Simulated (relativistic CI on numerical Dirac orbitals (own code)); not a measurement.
Rf76+: sensitivity of the levels to the model

Base calculation: Dirac-Coulomb-Breit CI, separate exchange-only KLI orbitals for each configuration, a model potential for QED, unscaled Slater integrals.

Configurations in the expansion (outside the closed core [Ne]): 3s²3p⁶3d¹⁰, 3s²3p⁶3d⁹4s, 3s²3p⁶3d⁹4p, 3s²3p⁶3d⁹4d, 3s²3p⁵3d¹⁰4s, 3s²3p⁶3d⁹4f, 3s²3p⁶3d⁸4s², 3s²3p⁵3d¹⁰4p, 3s²3p⁶3d⁸4s4p, 3s²3p⁵3d¹⁰4d, 3s²3p⁶3d⁸4s4d, 3s²3p⁶3d⁹5s, 3s²3p⁶3d⁸4p², 3s²3p⁵3d⁹4s², 3s²3p⁵3d¹⁰4f, 3s²3p⁶3d⁹5p, 3s3p⁶3d¹⁰4s, 3s²3p⁶3d⁸4p4d, 3s²3p⁶3d⁹5d, 3s²3p⁵3d⁹4s4p, 3s²3p⁶3d⁹5f, 3s²3p⁶3d⁹5g, 3s²3p⁶3d⁸4d², 3s3p⁶3d¹⁰4p, 3s²3p⁵3d⁹4s4d, 3s²3p⁵3d⁹4p², 3s²3p⁴3d¹⁰4s², 3s²3p⁶3d⁹6s, 3s3p⁶3d⁹4s², 3s²3p⁵3d¹⁰5s, 3s3p⁶3d¹⁰4d, 3s²3p⁵3d⁹4p4d, 3s²3p⁶3d⁹6p, 3s²3p⁶3d⁹6d, 3s²3p⁴3d¹⁰4s4p, 3s²3p⁵3d¹⁰5p. Levels of other configurations are missing.

Variants: (1) Breit term removed. Shifts of the energy above 3s²3p⁶3d¹⁰ ¹S0, in eV, for the lowest level and the first level of each name with at least 55 % of one term (blank where a level changes its place among those of its configuration and J or its character, or is not in the variant):

```
            Level     Base    Δ(1)
   3s²3p⁶3d¹⁰ ¹S0     0.00    0.00
  3s²3p⁶3d⁹4s ³D3  3473.65   +3.19
  3s²3p⁶3d⁹4s ¹D2  3477.07   +2.91
  3s²3p⁶3d⁹4s ³D1  3810.39   +8.06
  3s²3p⁶3d⁹4s ³D2  3812.20   +8.43
 3s²3p⁶3d⁹4p ³F°2  3990.96   +3.70
 3s²3p⁶3d⁹4p ³F°4  4299.75   +4.76
 3s²3p⁶3d⁹4p ¹P°1  4303.11   +4.18
 3s²3p⁶3d⁹4p ³D°3  4308.28   +4.20
3s²3p⁵3d¹⁰4s ³P°2  4428.57  +10.87
3s²3p⁵3d¹⁰4s ¹P°1  4434.88  +10.90
 3s²3p⁶3d⁹4p ³P°0  4632.15   +8.81
  3s²3p⁶3d⁹4d ¹P1  4669.28   +7.93
  3s²3p⁶3d⁹4d ³G5  4671.66   +8.48
```

At this charge energies of transitions that change n are usually good to better than 1 %, and those within a shell (Δn = 0) to a few per cent.

Ionisation energy from the two ground configurations alone: base 10169.9 eV; Breit term removed 10181.7 eV. The NIST ASD value (theoretical) is 10170 eV.

LS names give the leading component of a level, which can be under half, so a name can repeat, a term be missing and a line seem to break the LS rules.

Run times: of two timed runs behind this, the shorter took 2 s of wall time and the longer 4.3 s, on one thread (processor not recorded).
